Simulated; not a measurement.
All-electron atom: Fe2+ in [Ne] 3s2 3p5 3d6 4p1 (not the ground configuration). Calculated with a radial shooting solver on a logarithmic mesh with Libxc functionals: scalar-relativistic Kohn-Sham, PBEsol, spin-unpolarised, spherical densities, finite nucleus; Fermi nuclear charge, rms radius 3.7377 fm.

Local quantities along the radius. ELF = 1/(1 + alpha^2) is the electron localisation function; alpha = (tau - tau_W)/tau_unif compares the Pauli kinetic energy density with that of the uniform gas. tau is taken from the large components.

r (bohr)    ELF    alpha
0.002237  1.000  0.01590
0.00296   1.000  0.01628
0.003916  1.000  0.01706
0.005181  1.000  0.01839
0.006855  1.000  0.02051
0.009071  0.999  0.02389
0.012     0.999  0.02938
0.01601   0.998  0.03915
0.02118   0.997  0.05680
0.02802   0.991  0.09274
0.03708   0.970   0.1748
0.04906   0.873   0.3822
0.06491   0.560   0.8865
0.08589   0.291    1.562
0.1146    0.364    1.323
0.1516    0.667   0.7064
0.2005    0.819   0.4698
0.2653    0.746   0.5835
0.3511    0.303    1.516
0.4645    0.211    1.932
0.6146    0.608   0.8037
0.8198    0.750   0.5778
1.085     0.618   0.7860
1.435     0.273    1.633
1.899     0.075    3.512
2.512     0.072    3.603
3.324     0.119    2.716
4.399     0.068    3.716
5.867     0.008    11.10
7.762     0.000    72.70

On this mesh the ELF has minima near r = 0.099, 0.41, 2.2 bohr, which separate the shells, and maxima near 0.20 (0.82), 0.82 (0.75), 3.3 (0.12).

Run time: the calculation behind this took 0.08 s on one thread (processor not recorded).
